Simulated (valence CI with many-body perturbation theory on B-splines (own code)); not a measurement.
# Hyperfine factors and g values of Th⁵⁰⁺

Computed by valence CI with perturbative core correlation (CI+MBPT): four valence electrons over a frozen Dirac-Fock core [Kr], a basis of 9 s, 9 p, 10 d, 8 f, 5 g, 3 h, 1 i functions for each j, with the one-electron correlation potential Σ1, the two-electron term Σ2, the three-electron term Σ3, Breit, model QED; selected CI, second order for the rest (own B-spline code, finite nucleus).

The last digits are not significant, and no measured levels were compared; by estimate large intervals hold to a few tenths of a per cent, small ones and those within an open d or f shell to about a per cent. The list stops below the first excitations out of the core. Only levels of the ground parity were solved; by the run's estimate the other parity begins above the list, which can be wrong where configurations are misplaced.

A/g_I is the dipole constant over the nuclear g factor μ/I (μ in nuclear magnetons, uniformly magnetised nucleus), B/Q the quadrupole constant per barn. Both hold the static response of the core; the bare values leave it out. Large factors of s and p1/2 electrons are usually good to 5 to 10 %; those of open d and f shells near neutrality can be off by tens of per cent, and small factors of p3/2, d and f electrons come from cancelling terms and can be off by a factor of two or in sign, in half-filled shells by more. B is blank for J = 1/2, where it vanishes, and for nearly pure S terms. Energies count from the lowest level. Levels with J = 0 are left out.

Levels are named by their leading jj configuration (3d3/2^4 stands for four electrons in 3d with j = 3/2), which in mixed levels can hold well under half, so a name can repeat and another be missing. Letters in brackets count levels of one name in rising energy.

```
                    Level  E (cm⁻¹)      g  A/g_I (MHz)  A/g_I bare  B/Q (MHz/b)  B/Q bare
      (4d3/2^3 4d5/2) J=1    379420  1.494        -6830       -4750        10600     10100
      (4d3/2^3 4d5/2) J=4    432370  1.056        36400       36300         1900      1450
      (4d3/2^3 4d5/2) J=2    444850  1.181        24500       25000        40000     38800
      (4d3/2^3 4d5/2) J=3    457330  1.100        32800       32900        32000     30800
(4d3/2^2 4d5/2^2) J=2 [a]    794870  1.325         5900        7130        19800     19200
(4d3/2^2 4d5/2^2) J=4 [a]    810710  1.138        28600       29000       -16200    -15900
(4d3/2^2 4d5/2^2) J=3 [a]    816090  1.191        21900       22500         5860      5630
    (4d3/2^2 4d5/2^2) J=5    834290  1.083        32600       32600        30500     29400
    (4d3/2^2 4d5/2^2) J=6    849440  1.067        34900       34900        39000     37600
    (4d3/2^2 4d5/2^2) J=1    853420  1.042        40000       39800         6670      6390
(4d3/2^2 4d5/2^2) J=3 [b]    864920  1.050        38100       38000         6500      6270
(4d3/2^2 4d5/2^2) J=4 [b]    870970  1.033        37500       37300        -7320     -6920
(4d3/2^2 4d5/2^2) J=2 [b]    876520  1.069        34500       34500        18700     18100
(4d3/2^2 4d5/2^2) J=2 [c]    928250  0.966        46300       45800        -6310     -6180
(4d3/2^2 4d5/2^2) J=4 [c]    948390  1.174        24900       25500        57800     55800
(4d3/2^2 4d5/2^2) J=2 [d]   1001100  1.092        34100       34200       -24500    -23600
  (4d3/2 4d5/2^3) J=4 [a]   1227300  1.179        22700       23200       -36300    -35200
  (4d3/2 4d5/2^3) J=3 [a]   1231200  1.224        16100       16800         4790      4780
  (4d3/2 4d5/2^3) J=1 [a]   1251900  1.049        30200       30100        14400     13700
      (4d3/2 4d5/2^3) J=5   1260800  1.136        27900       28200       -23000    -22300
      (4d3/2 4d5/2^3) J=6   1265000  1.085        32100       32100        46200     44900
  (4d3/2 4d5/2^3) J=2 [a]   1291800  1.057        36800       36700        28400     27300
  (4d3/2 4d5/2^3) J=3 [b]   1300300  1.086        32400       32500         6640      6660
  (4d3/2 4d5/2^3) J=1 [b]   1358500  1.389         5880        7440       -25500    -24600
  (4d3/2 4d5/2^3) J=3 [c]   1360300  1.057        35300       35300        48300     46500
  (4d3/2 4d5/2^3) J=4 [b]   1364200  1.052        35600       35500        45200     43800
  (4d3/2 4d5/2^3) J=2 [b]   1376200  1.117        30000       30200       -63400    -61200
```

**Question.** Take the isotope of mass number 229, with I = 5/2, μ = 0.46 μN and Q = 3.11 b. What is the hyperfine structure of (4d3/2^3 4d5/2) J=4?

**Answer.** From the table A = 6690 MHz, B = 5920 MHz. Shifts from the centre of gravity in MHz: F = 3/2: -80700, F = 5/2: -65700, F = 7/2: -44100, F = 9/2: -15100, F = 11/2: 22000, F = 13/2: 68400.

The calculation behind this took 2.3 min of wall time on one thread of AMD EPYC 7R43 (Zen 3). The host was shared with other jobs.
